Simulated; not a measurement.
Species: F V. Configuration: [He] 2s2 2p1.

All-electron calculation, scalar-relativistic Kohn-Sham, r2SCAN, spin-polarised, spherical densities, finite nucleus; open shells are filled with parallel spins first; meta-GGA in the generalised Kohn-Sham scheme; Fermi nuclear charge, rms radius 2.8976 fm. Program: a radial shooting solver on a logarithmic mesh with Libxc functionals.

Energy parts (eV):
| part | energy |
|---|---|
| total | -2511.298 |
| kinetic | 2512.643 |
| electron-nucleus | -5496.124 |
| Hartree | 680.762 |
| exchange-correlation | -208.578 |

Orbitals (lengths in bohr, moments of r in powers of bohr; r(max) is where P^2 peaks):
orbital,occ.,eigenvalue (eV),r(max),<r^4>
1s up,1,-784.3202,0.1144,0.004516
1s down,1,-782.5102,0.1142,0.004439
2s up,1,-119.8571,0.6961,1.147
2s down,1,-115.3014,0.7039,1.224
2p up,1,-100.9734,0.5986,1.038
2p down,0,-96.0373,0.6123,1.139

The highest occupied level is 2p up at -100.97 eV. The spin density at the nucleus is 0.0390 e/bohr^3 (1s -0.8385, 2s 0.8775).

Cost: the run behind this needed 0.08 s of wall time on one thread (processor not recorded).
